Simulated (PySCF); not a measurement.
Choosing a molecule for a target property.

Species are written as SMILES; each is one conformer at its optimised geometry, gas phase (atoms past krypton carry core potentials, spin–orbit coupling is left out); the electronic structure was computed with PySCF and density fitting.

The conformers computed, where there is a choice (atom-mapped SMILES and torsion angles):
- `[CH3:1][S@@:2](=[O:3])[c:4]1[cH:5][cH:6][cH:7][cH:8][n:9]1`: C1–S2–C4–C5 -121°

Problem. Wanted: HOMO energy below -10 eV (wB97X-D/def2-SVPD) and static isotropic polarisability below 94 au (wB97X-D/def2-SVPD), at PBE0-D3(BJ)/def2-SVP geometries. Which candidate meets both?
A. `CC(C)=O->B(Cl)(Cl)Cl`
B. `C[S@@](=O)C1=CC=CC=N1`
C. `[Cl][Ti]([Cl])([Cl])[Cl]`
D. `CC(C)[O][In]([Cl])[Cl]`

Solution. C. Computed values:
```
                 species  HOMO energy  static isotropic polarisability
[Cl][Ti]([Cl])([Cl])[Cl]    -11.58 eV                          92.4 au
  CC(C)[O][In]([Cl])[Cl]    -10.11 eV                         103.8 au
    CC(C)=O->B(Cl)(Cl)Cl     -9.74 eV                          95.5 au
   C[S@@](=O)C1=CC=CC=N1     -8.63 eV                         100.3 au
```

Cost: 4 timed runs behind this (TDDFT wB97X-D/def2-SVPD; inputs of 5 to 16 atoms) took 17 s to 8.9 min of wall time each, on one thread of AMD EPYC or Intel Xeon at 2.7 GHz (where recorded). Some hosts were shared with other jobs, which can slow a run.
